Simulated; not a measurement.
Values are calculated unless marked as measured or tabulated.
The polonium ion Po10+, configuration [Xe] 4f14 5d6. Code: a radial shooting solver on a logarithmic mesh with Libxc functionals. Model: scalar-relativistic Kohn-Sham, SCAN, spin-polarised, spherical densities, finite nucleus; open shells are filled with parallel spins first (spin-orbit coupling, left out, can overturn this in heavy ions); meta-GGA in the generalised Kohn-Sham scheme; Fermi nuclear charge, rms radius 5.5628 fm.

Normalised radial functions P(r) = r R(r), r in bohr:

```
   r/bohr * 5p down, o 5d down (the largest magnitude, 1.26, reaches the edge; | marks zero, & curves that meet)
 0.001624                             &
 0.002165                             &
 0.002888                             &
 0.003821                             o*
 0.005097                             o*
 0.006798                             o *
 0.009067                             o *
    0.012                             o  *
    0.016                             o    *
  0.02134                             |o    *
  0.02846                             | o    *
  0.03766                             |  o   *
  0.05023                             |    &
    0.067                             *      o
  0.08936                       *     |        o
   0.1182                   *         |       o
   0.1577                      *      |  o
   0.2103                        o    |   *
   0.2805                 o           |             *
   0.3712                  o          |           *
    0.495                         *   o
   0.6603       *                     |              o
   0.8806  *                          |                       o
    1.165           *                 |                     o
    1.554                      *      |           o
    2.073                           * |   o
    2.765                             *o
    3.658                             &
    4.879                             &
```

5p down: eigenvalue -258.18 eV, 3 radial nodes at r = 0.0672, 0.193, 0.466 bohr, <r> = 0.887 bohr, 90 % of the charge inside 1.26 bohr. 5d down: eigenvalue -177.01 eV, 2 radial nodes at r = 0.177, 0.496 bohr, <r> = 1.04 bohr, 90 % of the charge inside 1.51 bohr.

The calculation behind this took 0.27 s of wall time on one thread (processor not recorded).
